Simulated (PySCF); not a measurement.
**Optical rotation: `InChI=1S/C7H10O/c8-5-7-3-1-2-6(7)4-7/h5-6H,1-4H2/t6-,7+/m1/s1`**

Cartesian coordinates in Å; atom numbers follow the order of the lines, from 1:
```xyz
18

O     2.3499   -1.7920    1.1624
C     2.1558   -0.7415    0.6060
C     0.8765   -0.3389   -0.0043
C    -0.3039   -1.2844    0.0482
C    -1.5371   -0.3856   -0.1110
C    -1.1321    0.9691    0.4865
C     0.3581    1.0807    0.2377
C     0.8952    0.7086   -1.0952
H     2.9681    0.0319    0.5300
H    -0.2497   -2.0743   -0.7170
H    -0.2891   -1.7878    1.0278
H    -1.7871   -0.2682   -1.1773
H    -2.4323   -0.8063    0.3696
H    -1.3084    0.9813    1.5746
H    -1.7012    1.8095    0.0572
H     0.9439    1.7705    0.8526
H     1.8739    1.1115   -1.3712
H     0.2155    0.5668   -1.9399
```

Method used: PySCF, TDDFT B3LYP/def2-SVPD circular dichroism and optical rotation, one conformer, gas phase. Geometry: PBE0-D3(BJ)/def2-SVP.

The molecule is flexible and this is one conformer; a measurement averages over conformers. States above about 7.1 eV lie in this functional's continuum (it starts at minus the energy of the highest occupied orbital, well below the true ionisation energy for most functionals) and depend on the basis.

Stereocentres: C3 R, C7 R.

Question: What is the specific rotation at 633, 589.3, 546, 436, 405, 365, 355 nm?

Answer: [α] in deg dm⁻¹ (g/mL)⁻¹:
| λ (nm) | origin-invariant length gauge | modified velocity gauge | length gauge (centre of mass) | isotropic polarisability (au) |
| --- | --- | --- | --- | --- |
| 633 | -31.8 | -26.3 | -31.2 | 83.4 |
| 589.3 | -34.5 | -28.0 | -33.8 | 83.7 |
| 546 | -36.5 | -28.5 | -35.7 | 84.1 |
| 436 | -17.3 | -1.9 | -16.1 | 85.7 |
| 405 | +15.7 | +35.6 | +17.1 | 86.5 |
| 365 | +144.9 | +175.3 | +146.5 | 87.9 |
| 355 | +215.7 | +250.4 | +217.3 | 88.3 |

Question: And for the mirror image at 589.3 nm?

Answer: +34.5 deg dm⁻¹ (g/mL)⁻¹ (origin-invariant length gauge): the same size and the opposite sign.

Question: What is the molar rotation [Φ] = [α]·M/100 of the geometry above at 589.3 nm?

Answer: With M = 110.16 g/mol, -38.0 deg cm² dmol⁻¹ (origin-invariant length gauge).

The first excitation lies at 4.40 eV (282 nm) with R = +7.6 × 10⁻⁴⁰ esu² cm² (velocity form).

Cost: a run of the PySCF calculation behind this (18 atoms in its input) took 67 s (wall time) on one thread of Arm Neoverse V2, with a peak memory of 0.97 GiB. The host was shared with other jobs.
